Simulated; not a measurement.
A set of 12 reactions (hydrolysis), with CCSD(T)/CBS values in kJ/mol:

```tsv
reaction	ΔE
`C[SiH](N)[AlH][Cl]` + H₂O → `[OH][AlH][Cl]` + `C[SiH2]N`	-146.7
`C=C(F)BC` + H₂O → `CBO` + `C=CF`	-115.6
`N[SiH](F)S` + H₂O → `N[SiH](O)S` + H–F	47.2
`BN=CBCF` + H₂O → `OBCF` + `BN=C`	-125.6
`[F][Ti]([Cl])([Cl])[Cl]` + H₂O → `[OH][Ti]([F])([Cl])[Cl]` + HCl	20.7
`CC(C)[Si]Cl` + H₂O → `O[Si]Cl` + `CCC`	-160.9
`NC(O)N[SiH3]` + H₂O → `OC(O)N[SiH3]` + NH₃	0.4
`C[N](C)[In]([CH3])[Br]` + H₂O → `[CH3][In]([OH])[Br]` + `CNC`	-14.6
`C[Si](F)(F)Cl` + H₂O → `C[Si](O)(F)F` + HCl	-14.2
`F[SiH](Cl)[SiH2][SiH3]` + H₂O → `O[SiH2][SiH](F)Cl` + SiH₄	-67.8
`CSB(N)F` + H₂O → `CSB(O)F` + NH₃	-20.2
`[NH2][Sc]([NH2])[NH2]` + H₂O → `[NH2][Sc]([NH2])[OH]` + NH₃	-77.2
```

Gas-phase electronic energies from the program, PBE0-D4/def2-TZVP geometries. CCSD(T)/CBS is the MP2 limit (def2-TZVPP, def2-QZVPP) plus CCSD(T) − MP2 in def2-TZVPP, frozen cores. This one scheme is used for every species. Functionals use def2-TZVPP. Elements past krypton have def2 core potentials. For Br, In, Sc, Ti outer-core shells are correlated without core-valence functions, which leaves a few kJ/mol of doubt a bond. Scalar relativity is left out up to krypton. One conformer a species, not always the lowest.

Give the mean, mean absolute and largest difference (level minus CCSD(T)/CBS, kJ/mol) for: r2SCAN-D4, PBE0-D4, ωB97X-V, ωB97M-V, B2PLYP, PBE, r2SCAN, CCSD/def2-TZVPP, CCSD(T)/def2-TZVPP, HF/def2-QZVPP, SCS-MP2/def2-QZVPP, HF/CBS(def2), MP2/CBS(def2), CCSD/CBS(def2). (An estimate is asked.)

The program gave:
```tsv
level	mean	mean absolute	largest
r2SCAN-D4	-3.5	4.0	-13.4
PBE0-D4	1.6	4.3	15.3
ωB97X-V	-5.4	5.7	-12.8
ωB97M-V	-5.6	5.8	-10.8
B2PLYP	-7.5	7.9	-17.4
PBE	-0.3	6.3	-17.8
r2SCAN	-4.5	4.9	-15.8
CCSD/def2-TZVPP	-5.4	5.4	-12.1
CCSD(T)/def2-TZVPP	-3.2	3.2	-5.7
HF/def2-QZVPP	-16.0	17.1	-31.6
SCS-MP2/def2-QZVPP	-4.2	4.4	-13.4
HF/CBS(def2)	-16.0	17.2	-31.6
MP2/CBS(def2)	0.5	3.4	8.9
CCSD/CBS(def2)	-2.2	2.4	-6.5
```

The largest T1 diagnostic in the set is 0.024, for `[F][Ti]([Cl])([Cl])[Cl]` (customary mark 0.02).

CCSD(T)/CBS is a level of theory with its own doubt, and the functionals carry their triple-zeta basis error, so these figures describe this set and don't rank the functionals.

Wall-clock times of runs on species here (2 to 15 atoms): PBE0-D4/def2-TZVPP single point (34 runs), 0.15 to 4.3 s each on 2 to 4 threads, plus one NVIDIA H100 GPU for one of the runs; wB97X-V/def2-TZVPP single point (34 runs), 0.4 to 13 s each on 2 to 4 threads, plus one NVIDIA H100 GPU for one of the runs; PBE0-D4/def2-TZVP relaxation (34 runs), 0.65 s to 1.9 min each on 2 to 4 threads, plus one NVIDIA H100 GPU for 2 of the runs; PBE0-D4/def2-TZVP vibrational analysis (27 runs), 0.8 s to 3.3 min each on 2 to 4 threads, plus one NVIDIA H100 GPU for one of the runs. They ran on various AMD EPYC, Arm Neoverse and Intel Xeon processors (where recorded). Some hosts and some GPUs were shared, so the times are rough. The program was a development build.
